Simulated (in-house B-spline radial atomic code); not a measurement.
Settings and results of a run for Md+ (an excited or competing configuration). Method: Dirac-Hartree-Fock, average of the jj configuration, Fermi nucleus of rms radius 5.89206 fm. Calculated with a B-spline radial code for spherical atoms.

In the input, a minus or plus after the letter marks the j = l - 1/2 or j = l + 1/2 subshell.

Command:
```bash
python run_scf.py task.json out
```
Settings (nuclear radius in fm, mass in u):
```
Z                101
configuration    1s2 2s2 2p6 3s2 3p6 3d10 4s2 4p6 4d10 4f14 5s2 5p6 5d10 5f-5 5f+8 6s2 6p-1 6p+4 7s1 9p+1
hamiltonian      dirac
method           hf
spin_polarised   False
nucleus          fermi
rms_radius       5.89206
atomic_mass      258.09843
speed_of_light   137.035999084
```

Output (hartree, bohr):
```
 radial grid: 89 intervals, B-splines of order 8, outer radius 102 bohr

 iter        energy (Eh)    residual
    1      -35787.537478    2.52e+00
    2      -35790.361370    2.31e-01
    3      -35790.947116    7.14e-02
    4      -35790.967332    3.03e-02
    5      -35790.969320    6.74e-03
    6      -35790.969551    1.42e-03
    7      -35790.969568    4.99e-04
    8      -35790.969576    2.56e-05
    9      -35790.969576    8.60e-06
   10      -35790.969576    4.71e-07

 total energy                    -35790.96958
 kinetic                           46358.9979
 electron-nucleus                 -94716.6699
 electron-electron                 12566.7025

 first-order corrections (not in the total)
   Gaunt                            59.3855
   retardation                      -6.1791
   frequency dependence             -1.5811
   self-energy                      51.5567
   Uehling                         -15.0215
   Wichmann-Kroll                    0.8804
   recoil                            0.0409

 orbital      occ     eigenvalue          <r>       <r^2>       <1/r>       r_max    small
 1s1/2      2.000     -5390.7907    0.0118112 0.000198891     146.357    0.006779  1.59e-01
 2s1/2      2.000     -1052.5999     0.048639  0.00287993     37.8741     0.04181  3.82e-02
 2p1/2      2.000     -1017.6869    0.0388307  0.00193988     37.8889     0.02897  3.85e-02
 2p3/2      4.000      -791.1577    0.0503303  0.00309193     25.4032     0.03911  3.11e-02
 3s1/2      2.000      -277.2665     0.127251   0.0187124     13.6086      0.1187  1.33e-02
 3p1/2      2.000      -261.2415     0.118908   0.0166511     13.5226      0.1093  1.33e-02
 3p3/2      4.000      -207.3280     0.139385   0.0226364     10.2166      0.1291  1.11e-02
 3d3/2      4.000      -182.6541     0.119694   0.0168266     10.0989     0.09862  1.10e-02
 3d5/2      6.000      -172.4540     0.125568   0.0183916     9.50216      0.1038  1.05e-02
 4s1/2      2.000       -76.5700     0.274417   0.0851636     5.82191      0.2633  4.98e-03
 4p1/2      2.000       -69.0710     0.271416   0.0840045     5.71362      0.2586  4.88e-03
 4p3/2      4.000       -54.2114     0.309212    0.108679     4.61412      0.2952  4.11e-03
 4d3/2      4.000       -42.4561     0.302874    0.105675     4.43444      0.2821  3.87e-03
 4d5/2      6.000       -39.8219     0.313837    0.113233     4.22412      0.2923  3.69e-03
 4f5/2      6.000       -24.3316     0.296548    0.102048     3.97597       0.244  3.32e-03
 4f7/2      8.000       -23.6163     0.301518    0.105305     3.89963      0.2483  3.24e-03
 5s1/2      2.000       -18.7788     0.560941    0.351808     2.61263      0.5364  1.69e-03
 5p1/2      2.000       -15.5755     0.578421    0.375899     2.49773      0.5473  1.58e-03
 5p3/2      4.000       -11.7695     0.656614    0.484041     2.08818       0.619  1.30e-03
 5d3/2      4.000        -7.0061     0.717289     0.58454     1.86846      0.6543  1.08e-03
 5d5/2      6.000        -6.4826     0.746808    0.633855     1.77912      0.6781  1.00e-03
 5f5/2      5.000        -1.1894      1.01848     1.25154     1.29834      0.7939  5.71e-04
 5f7/2      8.000        -1.1280      1.05343     1.34303     1.25398      0.8122  5.36e-04
 6s1/2      2.000        -3.3204      1.24088     1.72439     1.08871        1.13  4.12e-04
 6p1/2      1.000        -2.3365      1.36021     2.08247    0.983885       1.216  3.45e-04
 6p3/2      4.000        -1.6501      1.62228     2.96524    0.794935       1.426  2.36e-04
 7s1/2      1.000        -0.6626      3.21315     11.4824    0.389316       2.882  5.81e-05
 9p3/2      1.000        -0.0917      16.0768     288.111   0.0815902       16.72  4.30e-06
```

Run time, properties included: 2.8 s on 1 thread of x86-64 server CPU (shared host).

For the Dirac Hamiltonian the kinetic term is c α·p + (β - 1)c².
